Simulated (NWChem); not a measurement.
|  | SMILES | formula | geometry optimised at |
|---|---|---|---|
| A | CB(C)C | C3H9B | B3LYP/6-31G* (spherical d) |
| B | C(F)([SiH3])[SiH3] | CH7FSi2 | PBE0/def2-SVP |
| C | [SiH3][Si@H](F)C | CH7FSi2 | PBE0/def2-SVP |
| D | [SiH2](O)CC=O | C2H6O2Si | B3LYP/6-31G* (spherical d) |

**Question.** Rank by dipole moment, lowest first, as NWChem gives it at B3LYP/def2-SVP. Flexible species stand in one conformer each, which need not be the lowest.

**Answer.** A (0.01 D), B (1.34 D), C (1.68 D), D (2.41 D)
